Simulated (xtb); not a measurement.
OW (SMILES [O]=[W]), triplet, from a rough starting geometry (GFN-xTB shapes and energies of metal compounds can be far from the true ones).

The xtb input:
```
$ xtb mol.xyz --gfn 2 --uhf 2 --opt vtight --json

# file mol.xyz
2

W      0.08958723     0.03564912    -0.84180052
O      0.01194055     0.03529298     0.82490930
```

**Question.** What does this run give for the total energy at the end of the optimisation, dipole moment?

**Answer.** 
The total energy at the end of the optimisation is -6.3138 Eh and the dipole moment is 4.72 D.
